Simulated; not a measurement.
Valence configurations of Pa IV (all share [Rn]). Method: Dirac Kohn-Sham, PBE, spin-unpolarised, spherical densities, finite nucleus; open shells fill j = l - 1/2 first; Fermi nuclear charge, rms radius 5.6995 fm; computed with a radial shooting solver on a logarithmic mesh with Libxc functionals. Energies are relative to 5f2; eigenvalues in eV.

valence          E (eV)  e(5f5/2)  e(6d3/2)  e(7p1/2)  e(7s1/2)
5f2               0.000   -24.398         -         -         -
5f1.5 7s0.5       1.913   -26.949         -         -   -22.284
5f0.5 6d1 7s0.5   6.267   -30.437   -25.029         -   -23.082
5f1 6d1           3.056   -27.712   -23.671         -         -
5f1 7p1           9.324   -30.422         -   -18.998         -
5f0.5 7s1.5       8.384   -32.419         -         -   -24.077
5f1 7s1           4.689   -29.628         -         -   -23.174
5f1.5 7p0.5       4.147   -27.348         -   -18.050         -
7s2              13.049         -         -         -   -24.966

NIST lists [Rn] 5f2 as the ground configuration; this level of theory agrees among the configurations tried. The energies are those of spherical spin-averaged densities, not of single terms.

Timing: 9 timed runs behind this needed 0.26 to 0.29 s of wall time each (median 0.28 s), on one thread (processor not recorded).
